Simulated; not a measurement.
Relaxations of different proposals for one formula. MoH6. Multiplicity 1 throughout.

Method: CCSD(T)/def2-TZVP with def2 ECPs, restricted, no frozen orbitals.

```csv
,start,first stationary point,final structure,point group,ΔE (kcal/mol)
A,octahedral,held by symmetry (not a trustworthy minimum; see note),"same bonds, octahedral; against C: H–Mo 1.79 against 1.63/1.68 Å; sorted bond angles differing by up to 63°",Oh,173.7
B,pentagonal pyramidal,minimum,"same bonds, six-coordinate with largest angles of 117° and 117°; against C: sorted bond angles differing by up to 51°",C5v,2.0
C,trigonal prismatic,saddle of order 3 (D3h; trigonal prismatic; against the end: H–Mo 1.71 against 1.63/1.68 Å; sorted bond angles differing by up to 31°),"same bonds, six-coordinate with largest angles of 117° and 117°",C3v,0.0
```

A symmetric start tends to keep its symmetry and may stop on a saddle point; such points were followed down their imaginary modes. ΔE is the electronic energy of the final structure above the lowest one found. Bonds are judged by distance (1.2 times the sum of covalent radii, 1.32 for bridging hydrogen, 1.5 where pieces are held stiffly; atoms across a flat four-ring of two O, N, S or halogen bridges, and doubly bridged s-block atoms, are not joined). These are local relaxations, not a global search.
Frozen orbitals beyond the core potentials: 0.
A: The log notes that the restricted HF determinant, a minimum among restricted ones, is lowered by spin polarisation, as is common in HF with low-lying triplets, stretched bonds or diradicals. No imaginary mode was found, so the structure was not followed further, but its frequencies are not credible: only three lie below 1779 cm⁻¹ although an octahedron has nine bending modes, and the zero-point energy is 39.1 kcal/mol against 27.3 for C. Octahedral d0 hexahydrides are expected to distort (second-order Jahn–Teller effect).
